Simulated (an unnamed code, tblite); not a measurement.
Spin states of trans-PtMe2(CNMe)2 (C₆H₁₂N₂Pt), formally d⁸, each relaxed with PBE0-D4/def2-SVP in the unnamed code. Electronic energies in the gas phase.

In the def2 sets Pt takes a core potential; there is no spin–orbit coupling. The xTB rows come from tblite. The name describes the singlet; other states may take another shape.

Singlet geometry:

```xyz
21

Pt    0.021    0.005   -0.006
C    -0.795    1.550   -1.250
H    -1.898    1.532   -1.202
H    -0.512    1.435   -2.308
H    -0.469    2.555   -0.935
C     0.091   -1.186   -1.521
N     0.129   -1.909   -2.438
C     0.170   -2.781   -3.537
H    -0.681   -2.589   -4.207
H     0.128   -3.826   -3.197
H     1.103   -2.631   -4.102
C     0.823   -1.540    1.246
H     0.003   -2.120    1.705
H     1.438   -1.137    2.067
H     1.454   -2.251    0.688
C    -0.064    1.192    1.514
N    -0.120    1.910    2.434
C    -0.192    2.772    3.538
H    -0.386    2.199    4.457
H    -1.001    3.505    3.398
H     0.758    3.315    3.655
```

Triplet geometry:

```xyz
21

Pt   -0.331   -0.356    0.174
C    -0.158    1.768    0.563
H    -0.937    2.059    1.282
H    -0.293    2.309   -0.384
H     0.839    1.973    0.977
C    -1.646   -0.133   -1.242
N    -2.331    0.126   -2.163
C    -3.193    0.384   -3.236
H    -4.195    0.656   -2.867
H    -3.288   -0.506   -3.877
H    -2.812    1.216   -3.850
C     1.346   -0.495   -1.190
H     1.452   -1.544   -1.504
H     2.255   -0.160   -0.671
H     1.150    0.145   -2.061
C     0.716   -0.865    1.733
N     1.467   -1.053    2.620
C     2.315   -1.324    3.700
H     2.605   -2.387    3.704
H     1.809   -1.098    4.652
H     3.231   -0.715    3.640
```

Only these spin states were relaxed.

```csv
level,triplet − singlet (kcal/mol),lowest of these
PBE-D4/def2-TZVP,41.5,singlet
r2SCAN-D4/def2-TZVP,40.8,singlet
BHLYP-D4/def2-TZVP,48.7,singlet
CAM-B3LYP-D4/def2-TZVP,47.7,singlet
```

(1) Estimate the rows for GFN1-xTB, GFN2-xTB, PBE0-D4/def2-TZVP.

(2) How do the metal–ligand distances follow the spin state?

Answers

(1) 
```tsv
level	triplet − singlet (kcal/mol)	lowest of these
GFN1-xTB	53.2	singlet
GFN2-xTB	45.0	singlet
PBE0-D4/def2-TZVP	45.4	singlet
```

The xTB methods have no spin-polarisation term.

(2) 
| state | donor atoms | mean metal–ligand distance (Å) | range (Å) | Mulliken spin on the metal (PBE0) |
| --- | --- | --- | --- | --- |
| singlet | 4 | 2.037 | 1.93–2.14 | 0 |
| triplet | 4 | 2.056 | 1.95–2.17 | 0.73 |

⟨S²⟩ at PBE0-D4/def2-TZVP: singlet 0.00 (pure 0.00), triplet 2.01 (pure 2.00).

Wall times with 21 atoms in the input: PBE-D4/def2-TZVP single point in the unnamed code (2 runs), 4.6 to 9 s each on 4 threads; PBE0-D4/def2-TZVP single point in the unnamed code (2 runs), 9 to 22 s each on 4 threads; r2SCAN-D4/def2-TZVP single point in the unnamed code (2 runs), 12 to 20 s each on 4 threads; BHLYP-D4/def2-TZVP single point in the unnamed code (2 runs), 9.5 to 26 s each on 4 threads; CAM-B3LYP-D4/def2-TZVP single point in the unnamed code (2 runs), 10 to 31 s each on 4 threads; PBE0-D4/def2-SVP relaxation in the unnamed code (2 runs), 28 s to 2.3 min each on 4 threads. They ran on Arm Neoverse V2. The times give a sense of scale, and aren't a controlled comparison. The hosts were shared, so the times are rough. The unnamed code was a development build.
